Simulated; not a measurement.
Species: F. Configuration: [He] 2s2 2p5 (the NIST ground configuration). Calculated with a radial shooting solver on a logarithmic mesh with Libxc functionals: Dirac Kohn-Sham, BLYP, spin-unpolarised, spherical densities, point nucleus; open shells are shared between the two j in proportion to 2j + 1.

Normalised radial functions P(r) = r R(r) (large component), r in bohr:

| r | 2s1/2 | 2p1/2 |
|---|---|---|
| 0.01604 | 0.1706 | 0.0053 |
| 0.01974 | 0.2028 | 0.0078 |
| 0.0245 | 0.2406 | 0.0118 |
| 0.03017 | 0.2807 | 0.0173 |
| 0.03744 | 0.3247 | 0.0258 |
| 0.0461 | 0.3673 | 0.0376 |
| 0.05721 | 0.4079 | 0.0551 |
| 0.07044 | 0.4382 | 0.0788 |
| 0.08673 | 0.4529 | 0.1114 |
| 0.1076 | 0.4425 | 0.1573 |
| 0.1325 | 0.3978 | 0.2154 |
| 0.1645 | 0.3053 | 0.2923 |
| 0.2025 | 0.1654 | 0.3828 |
| 0.2493 | -0.0247 | 0.4873 |
| 0.3094 | -0.2646 | 0.6051 |
| 0.381 | -0.5142 | 0.7175 |
| 0.4729 | -0.7569 | 0.8190 |
| 0.5822 | -0.9339 | 0.8853 |
| 0.7168 | -1.0199 | 0.9058 |
| 0.8896 | -0.9955 | 0.8710 |
| 1.095 | -0.8729 | 0.7868 |
| 1.359 | -0.6791 | 0.6603 |
| 1.674 | -0.4739 | 0.5194 |
| 2.077 | -0.2847 | 0.3733 |
| 2.558 | -0.1499 | 0.2485 |
| 3.149 | -0.0663 | 0.1492 |
| 3.908 | -0.0227 | 0.0765 |

2s1/2: eigenvalue -29.774 eV, 1 radial node at r = 0.243 bohr, <r> = 1.00 bohr, 90 % of the charge inside 1.62 bohr. 2p1/2: eigenvalue -11.163 eV, 0 radial nodes, <r> = 1.10 bohr, 90 % of the charge inside 1.96 bohr.

Timing: the calculation behind this needed 0.07 s (wall time) on one thread of Arm Neoverse N1. The host was shared, so the time is rough.
